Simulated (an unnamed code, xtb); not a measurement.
One start relaxed at several levels (xtb for GFN2-xTB, else the unnamed code in def2-TZVP; the unnamed code runs unrestricted): [germylsilane]+ (intended: bonds 3 Ge–H, 1 Ge–Si, 3 H–Si), flat 2D drawing taken as the geometry.

```xyz
8

Si     0.0616    -0.8603     0.7897
Ge    -0.0613     0.8528    -0.7827
H      0.1389    -1.9369     1.7779
H     -1.3270    -0.6083     1.1727
H      1.4514    -1.1124     0.4064
H     -0.1407     1.9594    -1.7985
H      1.3642     0.5942    -1.1759
H     -1.4873     1.1115    -0.3894
```
Charge +1, spin multiplicity 2.

Saddle points are followed down their imaginary modes. Bonds are judged by distance (1.2 times the sum of covalent radii, 1.32 for bridging hydrogen, 1.5 where pieces are held stiffly; atoms across a flat four-ring of two O, N, S or halogen bridges, and doubly bridged s-block atoms, are not joined).

The multiplicity alone is fixed; the levels may sit in different spatial states.

```csv
level,first stationary point,lowering from it (kcal/mol),final structure,point group,Ge–H bonds (Å),Si–H bonds (Å),lowest mode (cm⁻¹),"rough cost (core-s, shared machine)"
GFN2-xTB,"first-order saddle, 65i cm⁻¹",0.3,same bonds,C3,1.504,1.466,66,-
PBE,"no bound minimum reached, the pieces drift apart (imaginary modes left, in cm⁻¹: 19i, 13i, 12i; the symmetry of the start may hold them in an orientation that does not bind)",0.0,"separated H3Si + GeH3 (closest contact H···H 14.9 Å, total charge +1)",C2v,1.529,1.480,-,100
r2SCAN,"no bound minimum reached, the pieces drift apart (imaginary modes left, in cm⁻¹: 26i, 14i, 13i; the symmetry of the start may hold them in an orientation that does not bind)",0.0,"separated H3Si + GeH3 (closest contact H···H 15.0 Å, total charge +1)",C2v,1.515,1.469,-,300
```

GFN2-xTB: This xTB method has no spin polarisation; the multiplicity only sets the occupations.
GFN2-xTB: At the first point: The run left the plane of its flat start without a push: numerical noise or an electronic solution of lower symmetry broke it.
PBE: Another start of this set ends 14.8 kcal/mol lower at this level (the intended structure, bonds 3 Ge–H, 1 Ge–Si, 3 H–Si; C3v).
PBE: At the end point <S²> = 0.75.
PBE, r2SCAN: Which piece holds the charge and spin is not read from the run. Semilocal functionals tend to share both between the separated pieces of a radical cation (delocalisation error), so that the pieces repel and their energy comes out too low; the energy differences from the bound structure given here are not dissociation energies.
PBE, r2SCAN: Distances between the pieces and their soft modes are only loosely converged.
r2SCAN: Another start of this set ends 18.4 kcal/mol lower at this level (the intended structure, bonds 3 Ge–H, 1 Ge–Si, 3 H–Si; C3v).
r2SCAN: At the end point <S²> = 0.76.
